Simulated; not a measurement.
Isoelectronic series with 55 electrons, all held in the configuration [Xe] 6s1, which need not be the ground one along the series. All-electron calculation, Dirac Kohn-Sham, PBE, spin-unpolarised, spherical densities, finite nucleus; Fermi nuclear charge, rms radius of each element as measured or else 0.836 A^(1/3) + 0.57 fm. Program: a radial shooting solver on a logarithmic mesh with Libxc functionals. Total energies (hartree) and mean radii <r> (bohr):

ion	E (hartree)	6s1/2	5p3/2	5p1/2	5s1/2
Cs	-7789.9785	5.690	2.119	2.022	1.742
Nd5+	-9622.9329	2.715	1.492	1.435	1.330
Tb10+	-11681.9386	1.998	1.190	1.143	1.088
Yb15+	-13975.2721	1.611	0.9996	0.9568	0.9236
Re20+	-16513.6206	1.359	0.8655	0.8245	0.8033
Hg25+	-19309.7987	1.177	0.7646	0.7242	0.7102
At30+	-22379.6323	1.038	0.6854	0.6447	0.6355
Th35+	-25741.8365	0.9273	0.6213	0.5797	0.5739
Am40+	-29421.0258	0.8367	0.5682	0.5253	0.5218
Fm45+	-33448.1347	0.7606	0.5233	0.4788	0.4770
Db50+	-37859.9335	0.6954	0.4848	0.4382	0.4379
Ds55+	-42706.0755	0.6387	0.4515	0.4024	0.4032
Mc60+	-48053.3997	0.5885	0.4222	0.3701	0.3720

Timing: 13 timed runs behind this needed 0.11 to 0.13 s of wall time each (median 0.11 s), on one thread (processor not recorded).
